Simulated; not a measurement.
A trace of molecular dynamics of C2H8AsN (12 atoms, charge 0, multiplicity 1).

Theory: RKS PBE-D4/def2-SVP.

| Property | Result |
| --- | --- |
| ensemble | NVE (velocity Verlet) |
| starting velocities drawn for | 300 K |
| seed | 6251 |

```
time (fs)  T (K)  potential energy less start (eV)  conserved less start (meV/atom)
      0.0    300                             0.000                             0.00
      4.0    155                             0.189                             0.14
      8.0    226                             0.098                             0.18
     12.0    928                            -0.808                             0.31
     16.0   2175                            -2.420                             0.38
     20.0   1904                            -2.072                             0.12
     24.0   1468                            -1.506                             0.25
     28.0   1133                            -1.045                             2.57
     32.0   1035                            -0.949                             0.15
     36.0    899                            -0.771                             0.24
     40.0   1841                            -1.993                            -0.10
     44.0   1315                            -1.311                             0.03
     48.0    995                            -0.896                             0.24
     52.0   1477                            -1.505                             1.33
     56.0   1383                            -1.398                             0.11
     60.0    563                            -0.337                             0.20
     64.0   1429                            -1.483                            -1.91
     68.0   1959                            -2.149                            -0.40
     72.0   1453                            -1.487                             0.26
     76.0   1502                            -1.537                             1.31
     80.0   1197                            -1.157                             0.26
     84.0    588                            -0.369                             0.30
     88.0   1353                            -1.370                            -0.79
     92.0   2121                            -2.354                            -0.06
     96.0   1379                            -1.392                             0.25
    100.0   1163                            -1.091                             2.12
```

Is this trajectory sound?

The conserved energy stayed within 3.6 meV per atom of its start (net change 2.1 meV per atom), so there is no drift, though single steps change it by up to 52 meV in the whole system, a sign of fast motions only just resolved. The system heated up, since it started high on the potential surface and ran downhill. A run of 0.1 ps of so small a system gives no equilibrium averages. The orbitals stay closed-shell, which can raise the energy where a bond breaks towards radicals; this wasn't checked here. The time step was 0.5 fs.

Run time: 7.2 min on 2 threads of Arm Neoverse V1, on a shared host, peak memory 0.17 GiB.
